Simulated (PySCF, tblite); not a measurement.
Isomers of C5H8F3PS, one GFN2-xTB conformer each. Single-point energies are computed at PBE0/pcSseg-1 (PySCF, gas phase, no added dispersion term), electronic only.

Question: Rank them by PBE0/pcSseg-1 energy, lowest first (kcal/mol).
A. `[CH3:1][P@:2](=[S:3])([CH:4]1[CH2:5][CH2:6]1)[C:7]([F:8])([F:9])[F:10]` with C1–P2–C4–C5 -15°
B. `[CH3:1][S:2][CH2:3][P:4]([CH3:5])[C:6]([F:7])=[C:8]([F:9])[F:10]` with C1–S2–C3–P4 174°, S2–C3–P4–C5 52°, C3–P4–C6–F7 128°
C. `[CH3:1]/[CH:2]=[CH:3]/[P@@:4]([CH3:5])(=[S:6])[C:7]([F:8])([F:9])[F:10]` with C2–C3–P4–C5 -134°
D. `[CH3:1][CH2:2][CH2:3][P@H:4](=[S:5])[C:6]([F:7])=[C:8]([F:9])[F:10]` with C1–C2–C3–P4 -61°, C2–C3–P4–S5 -48°, C3–P4–C6–F7 43°
E. `[F:1][C:2]([F:3])([F:4])[P:5]1[CH2:6][CH2:7][S:8][CH2:9][CH2:10]1` with C2–P5–C6–C7 163°, P5–C6–C7–S8 -72°, C6–C7–S8–C9 62°, C7–S8–C9–C10 -62°
F. `[CH3:1][C@H:2]1[CH2:3][P@:4](=[S:5])([C:6]([F:7])([F:8])[F:9])[CH2:10]1` with C1–C2–C3–P4 133°, C2–C3–P4–S5 -138°, C3–P4–C10–C2 10°, C1–C2–C10–P4 -133°

Answer: F (0.0), C (0.4), E (3.8), A (7.1), D (32.2), B (46.0).

As drawn, the lowest has a four-membered ring, which the highest lacks; the highest has a C=C bond outside aromatic rings, which the lowest lacks. Neighbours under 2.5 kcal/mol apart (C[C@H]1C[P@](=S)(C(F)(F)F)C1 and C/C=C/[P@@](C)(=S)C(F)(F)F) can change places with a better method, another conformer or zero-point energy. GFN2-xTB itself gives, in the same order: 0.0, 8.3, 8.0, 8.2, 17.8, 43.5. Both levels put the same isomer lowest; measured from each level's own lowest isomer, the values differ by up to 14.4 kcal/mol (CCC[P@H](=S)C(F)=C(F)F: 17.8 against 32.2).

Q: Which frontier levels, dipoles and rotational constants go with these structures?

A: 
```json
{"SMILES": "C[C@H]1C[P@](=S)(C(F)(F)F)C1", "HOMO (eV, PBE0/pcSseg-1)": "-7.09", "LUMO (eV)": "0.17", "dipole (D)": "4.61", "A, B, C (MHz)": "1250, 845.0, 617.5"}
{"SMILES": "C/C=C/[P@@](C)(=S)C(F)(F)F", "HOMO (eV, PBE0/pcSseg-1)": "-6.96", "LUMO (eV)": "-0.98", "dipole (D)": "4.49", "A, B, C (MHz)": "1180, 736.7, 616.2"}
{"SMILES": "FC(F)(F)P1CCSCC1", "HOMO (eV, PBE0/pcSseg-1)": "-6.73", "LUMO (eV)": "0.07", "dipole (D)": "1.49", "A, B, C (MHz)": "2029, 602.3, 548.2"}
{"SMILES": "C[P@](=S)(C1CC1)C(F)(F)F", "HOMO (eV, PBE0/pcSseg-1)": "-6.88", "LUMO (eV)": "0.38", "dipole (D)": "4.69", "A, B, C (MHz)": "1161, 907.7, 689.1"}
{"SMILES": "CCC[P@H](=S)C(F)=C(F)F", "HOMO (eV, PBE0/pcSseg-1)": "-6.92", "LUMO (eV)": "-0.65", "dipole (D)": "3.91", "A, B, C (MHz)": "1548, 537.2, 505.2"}
{"SMILES": "CSCP(C)C(F)=C(F)F", "HOMO (eV, PBE0/pcSseg-1)": "-6.51", "LUMO (eV)": "-0.12", "dipole (D)": "2.73", "A, B, C (MHz)": "1116, 745.7, 571.5"}
```

Q: What happens when harmonic zero-point energies from GFN2-xTB frequencies are added?

A: 
```csv
SMILES,ZPE (kcal/mol),electronic (kcal/mol),with ZPE (kcal/mol)
C[C@H]1C[P@](=S)(C(F)(F)F)C1,78.4,0.0,2.0
C/C=C/[P@@](C)(=S)C(F)(F)F,76.0,0.4,0.0
FC(F)(F)P1CCSCC1,78.4,3.8,5.7
C[P@](=S)(C1CC1)C(F)(F)F,77.1,7.1,7.8
CCC[P@H](=S)C(F)=C(F)F,76.9,32.2,32.7
CSCP(C)C(F)=C(F)F,75.6,46.0,45.1
```

The zero-point energies span 2.8 kcal/mol. C/C=C/[P@@](C)(=S)C(F)(F)F becomes the lowest.

Wall times with 18 atoms in the input, where recorded: PBE0/pcSseg-1 NMR shielding in PySCF (6 runs), 49 s to 2.8 min each. They ran on one thread of Arm Neoverse V1 (where recorded). Some hosts were shared with other jobs.
